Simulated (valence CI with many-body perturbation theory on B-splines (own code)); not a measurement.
Values are calculated unless marked as measured or tabulated.
**Energy levels of Mt LXXVII**

Method: valence CI with perturbative core correlation (CI+MBPT): five valence electrons over a frozen Dirac-Fock core [Ar] 3d10, a basis of 11 s, 11 p, 10 d, 8 f, 5 g, 2 h functions for each j, with the one-electron correlation potential Σ1 (screened to all orders), the two-electron term Σ2, the three-electron term Σ3, Breit, model QED; selected single and double excitations, second order for the rest, scaled by the run's own slope (own B-spline code, finite nucleus).

No measured spectrum was set against this ion. As an estimate, large intervals hold to a few tenths of a per cent, small ones and those within an open d or f shell to about a per cent. Among the levels kept, up to 2200 cm⁻¹ of a level comes from second order outside the variational space, and about a tenth of that is noise between levels of different J, which matters for small intervals.

Levels 46 to 90 of 193, with energies above the lowest level, (4s^2 4p1/2^2 4p3/2) J=3/2. "Leading %" is the weight of the configuration and term that name the level; weights of strongly mixed levels are sums over their largest components and can fall short, so below about 35 % the name and the second component can differ from the true leading terms, or belong to a minority configuration. In the jj column 3d3/2^4 stands for four electrons in 3d with j = 3/2.

| No. | Configuration | Term | J | E (eV) | Leading % | g | Second component | Leading jj |
| --- | --- | --- | --- | --- | --- | --- | --- | --- |
| 46 | 4s2.4p.4d2 | 2D° | 5/2 | 1528.6 | 21 | 1.029 | 18 % 4s2.4p.4d2 4F° | 4s^2 4p1/2 4d3/2 4d5/2 (86 %) |
| 47 | 4s2.4p.4d2 | 2H° | 9/2 | 1529.2 | 44 | 0.991 | 23 % 4s2.4p.4d2 2G° | 4s^2 4p1/2 4d3/2 4d5/2 (75 %) |
| 48 | 4s2.4p.4d2 | 4D° | 3/2 | 1534.1 | 40 | 1.125 | 18 % 4s2.4p.4d2 2D° | 4s^2 4p1/2 4d3/2 4d5/2 (94 %) |
| 49 | 4s2.4p.4d2 | 4P° | 1/2 | 1536.9 | 49 | 1.773 | 28 % 4s2.4p.4d2 4D° | 4s^2 4p1/2 4d3/2 4d5/2 (99 %) |
| 50 | 4s2.4p2.4f | 4G° | 5/2 | 1552.0 | 39 | 0.922 | 23 % 4s2.4p2.4f 2D° | 4s^2 4p1/2 4p3/2 4f5/2 (84 %) |
| 51 | 4s2.4p2.4f | 2G° | 7/2 | 1552.1 | 45 | 0.939 | 37 % 4s2.4p2.4f 4G° | 4s^2 4p1/2 4p3/2 4f5/2 (84 %) |
| 52 | 4s2.4p2.4f | 2G° | 7/2 | 1553.9 | 18 | 1.074 | 16 % 4s2.4p2.4f 2F° | 4s^2 4p1/2 4p3/2 4f5/2 (52 %) |
| 53 | 4s2.4p2.4f | 4F° | 3/2 | 1554.5 | 69 | 0.570 | 14 % 4s2.4p2.4f 2D° | 4s^2 4p1/2 4p3/2 4f5/2 (96 %) |
| 54 | 4s2.4p2.4f | 2F° | 5/2 | 1556.6 | 35 | 1.014 | 9 % 4s2.4p2.4f 4F° | 4s^2 4p1/2 4p3/2 4f5/2 (59 %) |
| 55 | 4s2.4p2.4f | 2D° | 3/2 | 1566.8 | 40 | 1.013 | 17 % 4s2.4p2.4f 4D° | 4s^2 4p1/2 4p3/2 4f5/2 (71 %) |
| 56 | 4s2.4p2.4f | 2H° | 9/2 | 1569.5 | 40 | 1.011 | 18 % 4s2.4p2.4f 4G° | 4s^2 4p1/2 4p3/2 4f5/2 (72 %) |
| 57 | 4s2.4p2.4f | 2F° | 5/2 | 1572.2 | 22 | 1.086 | 11 % 4s2.4p.4d2 4F° | 4s^2 4p1/2 4d3/2 4d5/2 (51 %) |
| 58 | 4s2.4p2.4f | 2P° | 1/2 | 1573.4 | 64 | 0.429 | 35 % 4s2.4p2.4f 4D° | 4s^2 4p1/2 4p3/2 4f5/2 (99 %) |
| 59 | 4s2.4p.4d2 | 2P° | 3/2 | 1573.5 | 20 | 1.252 | 13 % 4s2.4p.4d2 4S° | 4s^2 4p1/2 4d3/2 4d5/2 (70 %) |
| 60 | 4s.4p2.4d2 | 4F | 3/2 | 1573.7 | 44 | 0.505 | 23 % 4s.4p2.4d2 6G | 4s 4p1/2^2 4d3/2^2 (99 %) |
| 61 | 4s2.4p.4d2 | 2F° | 7/2 | 1582.2 | 18 | 1.126 | 15 % 4s2.4p2.4f 4D° | 4s^2 4p1/2 4d3/2 4d5/2 (44 %) |
| 62 | 4s.4p2.4d2 | 4F | 5/2 | 1583.4 | 22 | 1.041 | 10 % 4s.4p2.4d2 2F | 4s 4p1/2^2 4d3/2^2 (99 %) |
| 63 | 4s.4p2.4d2 | 4P | 1/2 | 1596.2 | 43 | 2.128 | 17 % 4s.4p2.4d2 6D | 4s 4p1/2^2 4d3/2^2 (99 %) |
| 64 | 4s2.4p2.4f | 4F° | 9/2 | 1601.4 | 45 | 1.225 | 38 % 4s2.4p2.4f 4G° | 4s^2 4p1/2 4p3/2 4f7/2 (98 %) |
| 65 | 4s2.4p2.4f | 2G° | 7/2 | 1604.0 | 41 | 1.124 | 31 % 4s2.4p2.4f 4D° | 4s^2 4p1/2 4p3/2 4f7/2 (87 %) |
| 66 | 4s2.4p2.4f | 2D° | 5/2 | 1605.0 | 46 | 1.194 | 32 % 4s2.4p2.4f 4D° | 4s^2 4p1/2 4p3/2 4f7/2 (98 %) |
| 67 | 4s2.4p2.4f | 2H° | 11/2 | 1608.5 | 65 | 1.141 | 34 % 4s2.4p2.4f 4G° | 4s^2 4p1/2 4p3/2 4f7/2 (100 %) |
| 68 | 4s2.4p2.4f | 2F° | 7/2 | 1608.9 | 71 | 1.141 | 8 % 4s2.4p2.4f 4D° | 4s^2 4p1/2 4p3/2 4f7/2 (94 %) |
| 69 | 4s2.4p2.4f | 2G° | 9/2 | 1610.3 | 68 | 1.111 | 11 % 4s2.4p2.4f 4F° | 4s^2 4p1/2 4p3/2 4f7/2 (92 %) |
| 70 | 4s2.4p3 | 2P° | 3/2 | 1617.4 | 48 | 1.307 | 27 % 4s2.4p3 2D° | 4s^2 4p3/2^3 (96 %) |
| 71 | 4s2.4p2.4f | 2F° | 5/2 | 1619.4 | 49 | 0.985 | 33 % 4s2.4p2.4f 2D° | 4s^2 4p1/2 4p3/2 4f7/2 (97 %) |
| 72 | 4s2.4p2.4f | 2P° | 3/2 | 1621.4 | 52 | 1.115 | 37 % 4s2.4p2.4f 2D° | 4s^2 4p1/2 4p3/2 4f7/2 (96 %) |
| 73 | 4s2.4p.4d2 | 4D° | 7/2 | 1699.2 | 38 | 1.234 | 27 % 4s2.4p.4d2 2F° | 4s^2 4p1/2 4d5/2^2 (94 %) |
| 74 | 4s2.4p.4d2 | 2G° | 9/2 | 1702.0 | 36 | 1.119 | 25 % 4s2.4p.4d2 4G° | 4s^2 4p1/2 4d5/2^2 (96 %) |
| 75 | 4s2.4p.4d2 | 2P° | 3/2 | 1703.7 | 29 | 1.296 | 24 % 4s2.4p.4d2 2D° | 4s^2 4p1/2 4d5/2^2 (97 %) |
| 76 | 4s2.4p.4d2 | 2F° | 5/2 | 1705.5 | 39 | 1.080 | 28 % 4s2.4p.4d2 2D° | 4s^2 4p1/2 4d5/2^2 (98 %) |
| 77 | 4s2.4p.4d2 | 2P° | 1/2 | 1719.7 | 69 | 0.647 | 21 % 4s2.4p.4d2 4D° | 4s^2 4p1/2 4d5/2^2 (98 %) |
| 78 | 4s.4p2.4d2 | 4F | 7/2 | 1729.0 | 22 | 1.167 | 11 % 4s.4p2.4d2 6F | 4s 4p1/2^2 4d3/2 4d5/2 (84 %) |
| 79 | 4s.4p2.4d2 | 4F | 5/2 | 1731.9 | 21 | 1.176 | 11 % 4s.4p2.4d2 6G | 4s 4p1/2^2 4d3/2 4d5/2 (87 %) |
| 80 | 4s.4p2.4d2 | 2G | 9/2 | 1734.6 | 18 | 1.145 | 10 % 4s.4p2.4d2 4F | 4s 4p1/2^2 4d3/2 4d5/2 (69 %) |
| 81 | 4s.4p2.4d2 | 4P | 3/2 | 1737.3 | 27 | 1.504 | 21 % 4s.4p2.4d2 6D | 4s 4p1/2^2 4d3/2 4d5/2 (95 %) |
| 82 | 4s.4p2.4d2 | 2G | 7/2 | 1744.3 | 16 | 0.963 | 14 % 4s.4p2.4d2 4H | 4s 4p1/2^2 4d3/2 4d5/2 (78 %) |
| 83 | 4s.4p2.4d2 | 2F | 5/2 | 1748.6 | 24 | 1.075 | 11 % 4s.4p2.4d2 4G | 4s 4p1/2^2 4d3/2 4d5/2 (90 %) |
| 84 | 4s.4p2.4d2 | 2P | 3/2 | 1750.4 | 9 | 1.044 | 9 % 4s.4p3.4f 4D | 4s 4p1/2^2 4d3/2 4d5/2 (58 %) |
| 85 | 4s.4p3.4f | 4F | 5/2 | 1755.4 | 20 | 1.042 | 16 % 4s.4p3.4f 6F | 4s 4p1/2^2 4p3/2 4f5/2 (84 %) |
| 86 | 4s.4p3.4f | 4F | 7/2 | 1755.6 | 18 | 1.128 | 12 % 4s.4p3.4f 2F | 4s 4p1/2^2 4p3/2 4f5/2 (83 %) |
| 87 | 4s.4p3.4f | 4D | 1/2 | 1759.1 | 55 | 0.056 | 23 % 4s.4p3.4f 6F | 4s 4p1/2^2 4p3/2 4f5/2 (92 %) |
| 88 | 4s.4p2.4d2 | 2P | 1/2 | 1759.8 | 31 | 1.192 | 19 % 4s.4p2.4d2 4D | 4s 4p1/2^2 4d3/2 4d5/2 (92 %) |
| 89 | 4s.4p3.4f | 4D | 3/2 | 1760.7 | 22 | 1.004 | 14 % 4s.4p3.4f 6F | 4s 4p1/2^2 4p3/2 4f5/2 (58 %) |
| 90 | 4s.4p3.4f | 4G | 9/2 | 1770.2 | 18 | 1.175 | 11 % 4s.4p3.4f 6F | 4s 4p1/2^2 4p3/2 4f5/2 (64 %) |

Where two levels of one J and parity lie close, their mixing, g and order are uncertain.

Run time: the calculation behind this took 8.8 min (wall time) on one thread of Arm Neoverse N1. The host was shared with other jobs.
